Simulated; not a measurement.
```xyz
11

C     0.872   -0.959    1.371
O    -0.277   -1.188    0.581
Si   -1.109   -0.101   -0.267
F    -1.864    0.915    0.694
N    -0.050    0.832   -1.215
C     0.304    1.638   -2.024
O     0.690    2.408   -2.804
H     1.622   -0.382    0.821
H     1.297   -1.927    1.637
H     0.611   -0.423    2.288
H    -2.098   -0.812   -1.082
```

The species carries charge 0 and has multiplicity 1.

(1) List the PBE0/def2-TZVPP orbital energies in eV. (Best estimate.)

## Answers

(1) Computed: Occupied: -1804.56, -674.03, -524.24, -523.26, -392.12, -282.29, -279.85, -146.65, -101.36, -101.34, -101.28, -33.48, -31.39, -29.08, -26.61, -19.95, -17.64, -15.04, -14.50, -14.25, -13.79, -13.53, -13.37, -13.05, -12.65, -12.47, -10.94, -9.67, -9.44, -9.18, -8.95. Lowest empty: 0.37, 0.48, 0.89, 1.56, 1.90, 2.01, 2.99, 3.11.
